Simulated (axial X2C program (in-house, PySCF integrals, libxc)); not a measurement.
# OCmO²⁺: the levels of the configuration f(δφ)4 f(π)0

Calculated with an axial X2C code built on PySCF integrals: two-component X2C with atomic mean-field Coulomb and Gaunt terms, basis O dyall-v2z, Cm dyall-v2z (cores contracted in-house). Orbitals come from Hartree–Fock averaged over the configuration Cm f(δφ)4 f(π)0; CI then distributes these electrons over the f(δφ), f(π) shells of Cm.

O–Cm–O held linear, both bonds 1.605 Å (near the minimum of the configuration average).

Lowest levels of this model:

```
 Ω  energy (cm⁻¹)     g∥                 configuration
 0              0   0.00                   100% f(δφ)4
 1           3273   3.87                   100% f(δφ)4
 2           6149   7.84                   100% f(δφ)4
 0          13092   0.00                    96% f(δφ)4
 5          14830  10.01                    99% f(δφ)4
 0          14948   0.00  93% f(δφ)4 + 6% f(δφ)3 f(π)1
 4          16177   6.98                    97% f(δφ)4
 6          17541  13.33                    98% f(δφ)4
 0          20254   0.00                    97% f(δφ)4
 5          20449  10.49                    96% f(δφ)4
 1          22091   2.61                    96% f(δφ)4
 4          22299   7.25                    96% f(δφ)4
 6          23479  12.73                    98% f(δφ)4
10          24071  20.10                   100% f(δφ)4
 5          24836   9.90                    95% f(δφ)4
 1          25063   3.60  92% f(δφ)4 + 8% f(δφ)3 f(π)1
 3          25182   4.10  94% f(δφ)4 + 6% f(δφ)3 f(π)1
 7          25563  15.93                    98% f(δφ)4
 1          27619   3.40                    96% f(δφ)4
```

g∥ is the magnitude of 2⟨Lz + ge Sz⟩ for the +Ω component.

This point took 1.9 s on 1 thread of Arm Neoverse V2 (shared host).

There is no dynamic correlation: spin–orbit spacings and, for f shells, spacings inside one term are the most reliable numbers, splittings between terms come out too wide, and energies between configurations are not reliable, so the lowest level need not be the ground state of the molecule. At most 6 roots were kept for each Ω > 0 (twice that for Ω = 0) within 3.5 eV of the lowest, so higher up levels can be missing between those listed; levels with Ω > 0 are doubly degenerate and listed once, Ω = 0 levels singly. States that fill the shells left empty in the average are placed too high. Along the bond the averaged SCF switches between close solutions, so this one may not be the lowest. The molecule was held linear; bending was not examined.
